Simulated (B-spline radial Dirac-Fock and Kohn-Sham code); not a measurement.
Model: Dirac-Fock orbitals of the configuration average with a finite nucleus. Program: an atomic code on a B-spline grid.

**Question.** This computed X-ray form factor belongs to an atom or ion in its tabulated ground configuration. Which?

```csv
sin θ/λ (Å⁻¹),f₀
0.05,5.000
0.15,4.998
0.4,4.984
0.9,4.918
1.6,4.749
1.8,4.686
2.5,4.423
3.5,3.970
4,3.727
```

**Answer.** Po⁷⁹⁺, with 5 electrons in [He] 2s2 2p1. f₀ tends to the number of electrons as s goes to zero, which the first rows give only roughly, and the rate of fall reflects the nuclear charge, 84.

**Question.** This computed X-ray form factor belongs to an atom or ion in its tabulated ground configuration. Which?

```csv
sin θ/λ (Å⁻¹),f₀
0.06,10.934
0.09,10.852
0.23,10.130
0.37,9.090
0.73,6.422
0.93,5.145
1.47,2.729
1.85,1.918
5.85,0.497
```

**Answer.** K⁸⁺, with 11 electrons in [Ne] 3s1. f₀ tends to the number of electrons as s goes to zero, which the first rows give only roughly, and the rate of fall reflects the nuclear charge, 19.
